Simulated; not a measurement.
Computed with an electronic-structure code on PBE0-D4/def2-TZVP structures; ΔE is electronic, products minus reactants. CBS: MP2 limit from def2 TZ/QZ plus the TZ coupled-cluster correction, frozen cores. This one scheme is used for every species. DFT in def2-TZVPP. Each species was taken in one conformer, which may not be the lowest.

Reaction (substitution at a C–B bond): `BC[SiH2]F` + NH₃ → `NC[SiH2]F` + BH₃

CCSD(T)/CBS gives +122.4 kJ/mol.

(1) Another level gave +121.7 kJ/mol. Which?
A. ωB97X-V/def2-TZVPP
B. r2SCANh-D4/def2-TZVPP
C. RPA@PBE/def2-TZVPP
D. revPBE-D4/def2-TZVPP

(2) What do rigid-rotor, harmonic-oscillator terms from PBE0-D4/def2-TZVP frequencies (298.15 K, 1 bar) make of the CCSD(T)/CBS value? (Estimate.)

Largest T1 diagnostic among the species: 0.011.

Results:

(1) D. revPBE-D4 121.7, r2SCANh-D4 128.1, ωB97X-V 115.8, RPA@PBE/def2-TZVPP 111.3 kJ/mol.

(2) The calculation gave: ΔZPE = -3.5 kJ/mol, ΔH = +118.2 kJ/mol, ΔS = -10 J/(mol·K), ΔG = +121.3 kJ/mol.

Leaving LDA and LC-ωPBE aside and taking each functional with its dispersion term where it has one, the values, not all of them listed here, spread over 16.0 kJ/mol, from ωB97X-V to B97M-V. LDA lies +4.1 kJ/mol from PBE without D4. At CCSD(T), def2-SVP lies −16.2 kJ/mol from the extrapolated value and def2-TZVPP −2.5 kJ/mol. In def2-TZVPP, CCSD(T) changes the Hartree–Fock value by +13.8 kJ/mol (the triples alone add +1.9 kJ/mol) and MP2 changes it by +17.9 kJ/mol.

CCSD(T)/CBS has its own doubt, a few kJ/mol and more with outer-core shells, so smaller differences from it don't rank the levels.

Wall-clock times of runs on species here (4 to 10 atoms): revPBE-D4/def2-TZVPP single point (4 runs), 0.5 to 2.5 s each; PBE-D4/def2-TZVPP single point (4 runs), 0.65 to 3.2 s each; B97M-V/def2-TZVPP single point (4 runs), 1.1 to 12 s each; PBE0-D4/def2-TZVP vibrational analysis (4 runs), 3.5 s to 2.5 min each. They ran on 2 threads of various AMD EPYC and Arm Neoverse processors (where recorded). Some hosts were shared with other jobs. The program was a development build.
